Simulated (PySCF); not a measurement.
## Steps of a relaxation of [Hf(NCS)2]2+

[Hf(NCS)2]2+ (singlet). PySCF 2.14.0, RKS PBE0, Hf def2-SVP with ECP60, N def2-SVP, C def2-SVP, S def2-SVP; non-relativistic Hamiltonian with scalar-relativistic core potentials where named; density fitting; no spin-orbit coupling. Origin of the start: template. Columns: position (Å) and force (eV/Å). Energies are counted from the last step; some of the 15 steps are shown. Forces carry noise of the integration grid, about 0.01 to 0.03 eV/Å.

Run from Python with OMP_NUM_THREADS=2. Where DIIS fails, smearing, a level shift and second-order steps follow.
It took 54 s on 2 threads of Intel(R) Xeon(R) 6975P-C (Granite Rapids) (shared host), from the converged density of the start.

```xyz
7
step 0  E = 1.563 eV
Hf    0.0000    0.0000   -0.6201     0.00    0.00    2.08
N     1.9015    0.0000    0.2309    -6.46    0.00   -2.76
C     2.9877    0.0000    0.7170     6.18    0.00    3.04
S     4.4572    0.0000    1.3746    -2.87    0.00   -1.32
N    -1.9015    0.0000    0.2309     6.46    0.00   -2.76
C    -2.9877    0.0000    0.7170    -6.18    0.00    3.04
S    -4.4572    0.0000    1.3746     2.87    0.00   -1.32
```

```xyz
7
step 5  E = 0.071 eV
Hf    0.0000    0.0000   -0.9797     0.00    0.00    0.37
N     1.5314    0.0000    0.1494     0.13    0.00   -0.10
C     2.5950    0.0000    0.8098    -0.15    0.00   -0.14
S     3.9340    0.0000    1.5433    -0.14    0.00    0.07
N    -1.5314    0.0000    0.1494    -0.13    0.00   -0.10
C    -2.5950    0.0000    0.8098     0.15    0.00   -0.14
S    -3.9340    0.0000    1.5433     0.14    0.00    0.07
```

```xyz
7
step 9  E = 0.007 eV
Hf    0.0000    0.0000   -1.1478     0.00    0.00   -0.01
N     1.5215    0.0000   -0.0163     0.11    0.00    0.01
C     2.4661    0.0000    0.8041    -0.42    0.00   -0.18
S     3.6148    0.0000    1.7988     0.27    0.00    0.18
N    -1.5215    0.0000   -0.0163    -0.11    0.00    0.01
C    -2.4661    0.0000    0.8041     0.42    0.00   -0.18
S    -3.6148    0.0000    1.7988    -0.27    0.00    0.18
```

**Question.** Where does the relaxation end?

**Answer.** It converges at step 14 in C2v:
```xyz
7
step 14  E = 0
Hf    0.0000    0.0000   -1.1999
N     1.5086    0.0000   -0.0527
C     2.4082    0.0000    0.8141
S     3.5262    0.0000    1.8511
N    -1.5086    0.0000   -0.0527
C    -2.4082    0.0000    0.8141
S    -3.5262    0.0000    1.8511
```

**Question.** How did the contacts change?

**Answer.** 
| contact | start (Å) | end (Å) |
| --- | --- | --- |
| Hf1–N2 (NCS) | 2.083 | 1.895 |
| Hf1–N5 (NCS) | 2.083 | 1.895 |
